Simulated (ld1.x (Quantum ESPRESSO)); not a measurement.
## Scattering properties, RRKJ potential for Th

```json
{
  "Element": "thorium",
  "Generator": "ld1.x (Quantum ESPRESSO) 7.5",
  "Type": "norm-conserving RRKJ (Kleinman–Bylander form)",
  "Functional": "PBEsol",
  "Relativity": "scalar-relativistic",
  "Frozen core": "[Xe] 4f14 5d10",
  "Valence charge": "12",
  "Reference configuration": "5f0 6s2 6p6 6d2 7s2 7p0",
  "Partial waves": "6p (bound): rc 2.30 bohr; 6d (bound): rc 2.90 bohr; 5f (bound, empty): rc 1.22 bohr; 6s (bound): rc 2.80 bohr",
  "Local potential": "the s channel",
  "Core correction": "none"
}
```

Occupied shells without a wave of their own: 7s. They enter only through the test configuration that unscreens the potential.

The phase is arctan(r·u′/u) with u = r·R(r), unwrapped; energies in Ry, scanned from -5 to 5 Ry. A pole is an energy at which the radial function vanishes at the test radius. The pseudo phase is shifted by a multiple of π to meet the all-electron one at the reference energy, and phase errors are pseudo minus all-electron; the curves can meet again beyond the range given. Levels narrower than the energy grid can be missing from the lists of poles.

```json
{"channel": "s", "radius (bohr)": "3.14", "reference energy (Ry)": "-3.38", "poles, all-electron": "-3.32, 2.27", "poles, pseudo": "-4.09, -0.29, 4.82", "unbroken range about the reference energy with phases within 0.05 rad": "not even at the reference energy", "phase error 1 Ry above the reference energy (rad)": "-0.130"}
{"channel": "p", "radius (bohr)": "3.14", "reference energy (Ry)": "-1.72", "poles, all-electron": "-1.49, 3.92", "poles, pseudo": "-2.23, 2.02", "unbroken range about the reference energy with phases within 0.05 rad": "not even at the reference energy", "phase error 1 Ry above the reference energy (rad)": "-0.224"}
{"channel": "d", "radius (bohr)": "3.14", "reference energy (Ry)": "-0.23", "poles, all-electron": "0.72", "poles, pseudo": "-0.04, 4.35", "unbroken range about the reference energy with phases within 0.05 rad": "not even at the reference energy", "phase error 1 Ry above the reference energy (rad)": "-0.161"}
{"channel": "f", "radius (bohr)": "3.14", "reference energy (Ry)": "-0.28", "poles, all-electron": "-0.16, 3.66", "poles, pseudo": "-0.93, 2.51", "unbroken range about the reference energy with phases within 0.05 rad": "not even at the reference energy", "phase error 1 Ry above the reference energy (rad)": "-1.672"}
```

A Bessel basis up to 400 Ry misses an occupied level by 0.76 Ry, so cutoffs and ghosts were not judged. The potential misses its own reference levels by up to 10.4 eV, so it is not fit for use.

Phases in the p channel:

```tsv
E (Ry)	all-electron	pseudo
-5.00	1.412	1.394
-4.74	1.406	1.385
-4.48	1.400	1.375
-4.22	1.392	1.363
-3.96	1.383	1.348
-3.70	1.373	1.327
-3.44	1.360	1.297
-3.18	1.344	1.245
-2.92	1.322	1.124
-2.66	1.288	0.435
-2.40	1.228	-1.387
-2.14	1.072	-1.622
-1.88	-0.100	-1.707
-1.62	-1.459	-1.762
-1.36	-1.635	-1.814
-1.10	-1.708	-1.872
-0.84	-1.758	-1.952
-0.58	-1.802	-2.078
-0.32	-1.851	-2.321
-0.06	-1.912	-2.875
0.20	-1.996	-3.717
0.46	-2.129	-4.197
0.72	-2.371	-4.410
0.98	-2.853	-4.523
1.24	-3.560	-4.594
1.50	-4.050	-4.643
1.76	-4.295	-4.681
2.02	-4.428	-4.713
2.28	-4.510	-4.741
2.54	-4.566	-4.767
2.80	-4.607	-4.794
3.06	-4.639	-4.823
3.32	-4.665	-4.857
3.58	-4.687	-4.898
3.84	-4.707	-4.955
4.10	-4.724	-5.043
4.36	-4.741	-5.197
4.62	-4.758	-5.539
4.88	-4.775	-6.329
```

Cost: the run behind this took 7.1 s (wall time) on one thread (processor not recorded).
